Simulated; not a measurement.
Reaction (ligand exchange at the Al–C bond): `[CH3][Al]([CH3])[CH2]F` + `BN` → `B[NH][Al]([CH3])[CH3]` + fluoromethane

Isolated molecules relaxed with PBE0-D4/def2-TZVP; ΔE leaves out vibrations. CCSD(T)/CBS adds triple-zeta CCSD(T) − MP2 to the extrapolated MP2 energy (def2 sets, frozen cores). This one scheme is used for every species. Functionals use def2-TZVPP. One conformer a species, not always the lowest.

Is it downhill or uphill in electronic energy at CCSD(T)/CBS, and by how much? (Estimate.)

The calculation gave: Downhill: ΔE = -1.13 eV.

What do these levels give: PBE-D4, B2PLYP, r2SCAN, SCS-MP2/def2-TZVPP, CCSD(T)/def2-TZVPP, HF/CBS(def2)? (An estimate is asked.)

Computed: PBE-D4 -0.98, B2PLYP -1.11, r2SCAN -1.08, SCS-MP2/def2-TZVPP -1.19, CCSD(T)/def2-TZVPP -1.15, HF/CBS(def2) -1.22 eV.

Largest T1 diagnostic among the species: 0.012.

The D4 term adds −0.04 eV with B3LYP and −0.02 eV with PBE0; it sums over pairs of atoms, weighted by their polarisabilities, and B3LYP, whose exchange is more repulsive, gets the larger term. From PBE to PBE0 (25 % exact exchange), in def2-TZVPP and without D4, ΔE moves by −0.07 eV.

B3LYP here is the variant with VWN-RPA as its local correlation; programs differ in this.

Wall times of runs on species here (5 to 14 atoms): PBE-D4/def2-TZVPP single point (4 runs), 0.7 to 3 s each; CCSD(T)/def2-TZVPP single point (4 runs), 1.5 s to 4 min each. They ran on 2 to 4 threads of Arm Neoverse V2 (where recorded). Some hosts were shared with other jobs. The program was a development build.
